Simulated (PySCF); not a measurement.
## Bond length, frequency and bond energy of HAt by level of theory

State: ¹Σ⁺ (singlet), closed shell. Set-up: PySCF, scalar-relativistic core potentials, basis sets H cc-pVDZ, At cc-pVDZ-PP with ECP60. De refers to H + At in their high-spin ground configurations, without counterpoise correction. A positive dipole means H(−)At(+).

```json
{"Level": "RHF", "Re (Å)": "1.691", "ωe (cm⁻¹)": "2282", "De (eV)": "1.91", "μ (D)": "-0.19", "CPU s a point (SCF and correlation, without the integrals)": "0.01"}
{"Level": "RHF-MP2", "Re (Å)": "1.692", "ωe (cm⁻¹)": "2229", "De (eV)": "2.78", "μ (D)": "n/a", "CPU s a point (SCF and correlation, without the integrals)": "0.016"}
{"Level": "RHF-SCS-MP2", "Re (Å)": "1.697", "ωe (cm⁻¹)": "2208", "De (eV)": "2.80", "μ (D)": "n/a", "CPU s a point (SCF and correlation, without the integrals)": "n/a"}
{"Level": "RHF-CCSD", "Re (Å)": "1.702", "ωe (cm⁻¹)": "2162", "De (eV)": "2.86", "μ (D)": "n/a", "CPU s a point (SCF and correlation, without the integrals)": "n/a"}
{"Level": "RHF-CCSD(T)", "Re (Å)": "1.703", "ωe (cm⁻¹)": "2149", "De (eV)": "2.89", "μ (D)": "n/a", "CPU s a point (SCF and correlation, without the integrals)": "0.14"}
{"Level": "PBE", "Re (Å)": "1.724", "ωe (cm⁻¹)": "2090", "De (eV)": "3.10", "μ (D)": "-0.17", "CPU s a point (SCF and correlation, without the integrals)": "0.21"}
{"Level": "BLYP", "Re (Å)": "1.733", "ωe (cm⁻¹)": "2046", "De (eV)": "3.07", "μ (D)": "-0.11", "CPU s a point (SCF and correlation, without the integrals)": "0.17"}
{"Level": "TPSS", "Re (Å)": "1.718", "ωe (cm⁻¹)": "2122", "De (eV)": "3.20", "μ (D)": "-0.12", "CPU s a point (SCF and correlation, without the integrals)": "0.34"}
{"Level": "r²SCAN", "Re (Å)": "1.710", "ωe (cm⁻¹)": "2155", "De (eV)": "3.06", "μ (D)": "-0.22", "CPU s a point (SCF and correlation, without the integrals)": "0.31"}
{"Level": "TPSSh", "Re (Å)": "1.712", "ωe (cm⁻¹)": "2153", "De (eV)": "3.17", "μ (D)": "-0.14", "CPU s a point (SCF and correlation, without the integrals)": "0.34"}
{"Level": "PBE0", "Re (Å)": "1.706", "ωe (cm⁻¹)": "2176", "De (eV)": "3.01", "μ (D)": "-0.21", "CPU s a point (SCF and correlation, without the integrals)": "0.37"}
```

Question: Which functional lies closest to RHF-CCSD(T) in De, which farthest, and by how much do they differ from it?

Answer: Closest is PBE0 (+0.3 pm in Re, +1.3 % in ωe, +0.12 eV in De against RHF-CCSD(T) in the same basis), farthest TPSS (+1.5 pm in Re, -1.3 % in ωe, +0.31 eV in De). CCSD(T) converges more slowly with the basis than the functionals do and binds too weakly in this one, so the order can change at the basis-set limit.

Question: What does a quarter of exact exchange do here, going from PBE to PBE0?

Answer: PBE0 less PBE: -1.8 pm in Re, +4.1 % in ωe, -0.09 eV in De. Exact exchange removes part of the self-interaction that spreads semilocal densities, and in most molecules shortens and stiffens the bond and lowers De.

Question: What does the step from GGA to meta-GGA do here, going from PBE to r²SCAN?

Answer: r²SCAN less PBE: -1.4 pm in Re, +3.1 % in ωe, -0.04 eV in De. 

Correlated steps freeze 4 core orbitals. Correlated levels converge slowly with the basis: in double zeta they bind strong bonds too weakly, by up to about 1 eV, and carry superposition errors of some tenths. Spin–orbit coupling is left out, which matters for elements this heavy, above all for dissociation energies. Where the molecule has an RHF reference, its open-shell atoms are computed with UHF.

The whole job (state search and all levels along the bond) took about 0.47 min on 1 thread of Arm Neoverse V2 (shared host), peak memory 0.35 GiB.
